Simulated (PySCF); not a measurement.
OSr (SMILES [O]=[Sr]), singlet, at a GFN2-xTB geometry (such geometries of metal compounds can be far from the true shape) (all electrons, no relativity).

Input for PySCF:
```python
from pyscf import gto, scf, dft

mol = gto.Mole()
mol.atom = '''
    Sr   -0.00000000   -0.00000000   -0.34796338
    O     0.00000000    0.00000000    1.65282606
'''
mol.basis = '3-21g'
mol.verbose = 4
mol.symmetry = True
mol.build()

mf = dft.RKS(mol)
mf.xc = 'tpss'
mf.kernel()
mf.analyze()
```

Task: What nuclear repulsion energy does TPSS/3-21G in PySCF give?

Result: 80.4032 Eh

Task: What total energy does TPSS/3-21G give?

Result: -3193.4272 Eh

Task: Give the dipole moment at the level TPSS/3-21G.

Result: 4.18 D
